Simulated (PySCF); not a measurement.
# The 32-electron isoelectronic series, non-relativistic

All values are computed (PySCF 2.14, energy differences of UHF-based or UKS calculations, no spin-orbit coupling). Each ion has its own even-tempered basis scaled to its charge (17s12p8d4f4g for the first); frozen: [Ne]. Ionisation energies in eV.

```tsv
ion	configuration	UHF	LDA	PBE	PBE0	r2SCAN	MP2 (outer shells)	NIST (with spin-orbit, Breit and QED)
Dy³⁴⁺	[Ar] 3d10 4s2 4p2 (3P)	1407.4	1409.7	1409.1	1409.0	1409.2	1408.5	1468 ± 5 (t)
Yb³⁸⁺	[Ar] 3d10 4s2 4p2 (3P)	1703.6	1706.0	1705.4	1705.3	1705.5	1704.8	1789 ± 4 (t)
Hf⁴⁰⁺	[Ar] 3d10 4s2 4p2 (3P)	1862.0	1864.5	1863.8	1863.7	1864.0	1863.2	1963 ± 4 (t)
W⁴²⁺	[Ar] 3d10 4s2 4p2 (3P)	2027.3	2029.9	2029.2	2029.1	2029.3	2028.5	2149.1 ± 2.1 (s)
Os⁴⁴⁺	[Ar] 3d10 4s2 4p2 (3P)	2199.4	2202.1	2201.4	2201.2	2201.4	2200.6	2336 ± 4 (t)
Pt⁴⁶⁺	[Ar] 3d10 4s2 4p2 (3P)	2378.3	2381.0	2380.3	2380.1	2380.4	2379.4	2536 ± 4 (t)
Hg⁴⁸⁺	[Ar] 3d10 4s2 4p2 (3P)	2564.0	2566.8	2566.1	2565.9	2566.1	2565.1	2745 ± 4 (t)
Pb⁵⁰⁺	[Ar] 3d10 4s2 4p2 (3P)	2756.7	2759.6	2758.9	2758.7	2758.9	2757.8	2965 ± 4 (t)
Po⁵²⁺	[Ar] 3d10 4s2 4p2 (3P)	2956.1	2959.2	2958.4	2958.2	2958.4	2957.3	3194 ± 4 (t)
```

(1) Interpolate the row of Er³⁶⁺.

Each ion has its own basis, so a series isn't perfectly smooth.

NIST values marked (s) are semi-empirical, (t) theoretical. Open shells are high-spin determinants of the terms that Hund's rules give.

All relativistic terms are absent from the calculated values; where these lie close to NIST, scalar and spin-orbit shifts of opposite sign can cancel.

## Answers

(1) configuration [Ar] 3d10 4s2 4p2 (3P); UHF 1552.0; LDA 1554.4; PBE 1553.8; PBE0 1553.6; r2SCAN 1553.9; MP2 (outer shells) 1553.2; NIST (with spin-orbit, Breit and QED) 1625 ± 5 (t).
